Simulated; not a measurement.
Gas-phase electronic energies from the program, PBE0-D4/def2-TZVP geometries. CCSD(T)/CBS is the MP2 limit (def2-TZVPP, def2-QZVPP) plus CCSD(T) − MP2 in def2-TZVPP, frozen cores. This one scheme is used for every species. DFT in def2-TZVPP. Each species was taken in one conformer, which may not be the lowest.

Reaction (redistribution): `FC[SiH]([SiH3])S` + `BN[SiH2]C` → `BN[SiH]([SiH3])S` + `C[SiH2]CF`

`FC[SiH]([SiH3])S`:

Z-matrix (Å, degrees):
```
C
Si 1 1.899
F 1 1.391 2 109.3
H 1 1.095 2 111.6 3 -119.7
H 1 1.095 2 111.1 3 119.5
S 2 2.149 1 103.7 3 -176.4
Si 2 2.339 1 111.2 3 -57.7
H 2 1.489 1 109.0 3 65.2
H 6 1.343 2 94.6 1 171.5
H 7 1.487 2 109.3 1 -49.6
H 7 1.489 2 108.7 1 -168.2
H 7 1.487 2 111.6 1 71.7
```

`BN[SiH2]C`:

Z-matrix (Å, degrees):
```
Si
N 1 1.750
C 1 1.864 2 111.8
H 1 1.489 2 108.3 3 -120.2
H 1 1.483 2 106.7 3 121.6
B 2 1.397 1 126.8 3 -107.1
H 2 1.011 1 116.6 3 72.0
H 3 1.093 1 110.5 2 -178.9
H 3 1.092 1 110.8 2 61.1
H 3 1.093 1 111.1 2 -59.1
H 6 1.199 2 119.8 1 179.0
H 6 1.198 2 119.0 1 -0.9
```

`BN[SiH]([SiH3])S`:

```xyz
13

B    -0.071   -0.192   -2.061
N    -1.026   -0.401   -1.062
Si   -0.849   -0.023    0.634
Si    1.181    1.072    1.012
S    -0.997   -1.769    1.865
H     0.982    0.300   -1.764
H    -0.307   -0.505   -3.192
H    -1.896   -0.836   -1.337
H    -2.023    0.768    1.091
H     1.199    1.463    2.447
H     2.309    0.139    0.755
H     1.339    2.290    0.174
H     0.159   -2.306    1.440
```

`C[SiH2]CF`:

Z-matrix (Å, degrees):
```
C
Si 1 1.866
H 1 1.092 2 111.1
H 1 1.093 2 111.0 3 -120.4
H 1 1.092 2 110.1 3 119.9
C 2 1.896 1 110.5 3 -177.3
H 2 1.488 1 110.8 3 -56.7
H 2 1.491 1 111.4 3 64.3
F 6 1.395 2 110.1 1 56.9
H 6 1.096 2 111.3 1 -62.7
H 6 1.095 2 111.7 1 177.0
```

```
         level  ΔE (kcal/mol)
        r2SCAN           -1.6
 HF/def2-QZVPP           -0.6
MP2/def2-QZVPP           -1.7
CCSD/CBS(def2)           -1.5
```

(1) What does CCSD(T)/CBS give? (An estimate is asked.)

Largest T1 diagnostic among the species: 0.013.

Results:

(1) The program gave: -1.7 kcal/mol. The listed levels differ from it by 0.1, 1.1, 0.0, 0.2 kcal/mol.

In def2-TZVPP, CCSD(T) changes the Hartree–Fock value by −1.1 kcal/mol (the triples alone add −0.2 kcal/mol) and MP2 changes it by −1.1 kcal/mol.

CCSD(T)/CBS has its own doubt, a few kJ/mol and more with outer-core shells, so smaller differences from it don't rank the levels.

Wall times of runs on species here (11 to 13 atoms): PBE0-D4/def2-TZVPP single point (4 runs), 3.8 to 5 s each on 2 to 4 threads; CCSD(T)/def2-QZVPP single point, 17 s on one NVIDIA H100 GPU, with 2 threads; MP2/def2-QZVPP single point (3 runs), 29 to 37 s each on 2 to 4 threads; PBE0-D4/def2-TZVP relaxation (4 runs), 26 to 75 s each on 2 to 4 threads; PBE0-D4/def2-TZVP vibrational analysis (3 runs), 3.1 to 3.8 min each on 2 to 4 threads; CCSD(T)/def2-TZVPP single point (4 runs), 3.9 s to 8.8 min each on 2 to 4 threads, plus one NVIDIA H100 GPU for one of the runs. They ran on Arm Neoverse V1 or Arm Neoverse V2 (where recorded). Some hosts and some GPUs were shared, and the program was a development build.
